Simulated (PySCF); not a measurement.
CHF₂NO₂Si, SMILES [Si](O)(F)(F)N=C=O. Atoms are numbered in the order given.

```xyz
8

O      0.0224    -3.3305     0.0000
C      0.0107    -2.1531     0.0000
N     -0.0052    -0.9431     0.0000
Si     0.0028     0.7484     0.0000
O      1.5648     1.2554     0.0000
F     -0.8042     1.3014     1.2895
F     -0.8042     1.3014    -1.2895
H      1.7120     2.2173     0.0000
```

Geometry optimised at PBE-D3(BJ)/def2-SVP. The structure was generated by enumeration, and PubChem lists no compound with its InChIKey, so it may never have been made. One conformer was computed; it need not be the lowest.

Two levels are set side by side: PBE/pcSseg-1 (PySCF) and HF/pcSseg-1 (PySCF). GIAO shifts against CFCl3 (¹⁹F), H2O (¹⁷O), NH3 (¹⁵N), TMS (²⁹Si), TMS (¹H), TMS (¹³C) at the same level; non-relativistic, no solvent, atoms listed together averaged. Differences are taken from unrounded values.

```
quantity                    HF
----------------------  ------
δ(¹⁷O) of O1 (ppm)       138.0
δ(¹³C) of C2 (ppm)       138.5
δ(¹⁵N) of N3 (ppm)        33.0
δ(²⁹Si) of Si4 (ppm)    -103.7
δ(¹⁷O) of O5 (ppm)        34.8
δ(¹⁹F) of F6, F7 (ppm)  -117.9
δ(¹H) of H8 (ppm)         3.42
```

Question: What does PBE give, and how far is it from HF? (The exact figures need the calculation; the answer reports its results.)

Answer: 
| quantity | PBE | PBE minus HF |
|---|---|---|
| δ(¹⁷O) of O1 (ppm) | 155.5 | 17.5 |
| δ(¹³C) of C2 (ppm) | 121.6 | -16.9 |
| δ(¹⁵N) of N3 (ppm) | 48.6 | 15.5 |
| δ(²⁹Si) of Si4 (ppm) | -95.6 | 8.0 |
| δ(¹⁷O) of O5 (ppm) | 63.1 | 28.3 |
| δ(¹⁹F) of F6, F7 (ppm) | -164.9 | -47.0 |
| δ(¹H) of H8 (ppm) | 2.76 | -0.66 |

Rough cost on one machine, each run with all the roots and properties that it gave: HF against PBE within a factor of 2.
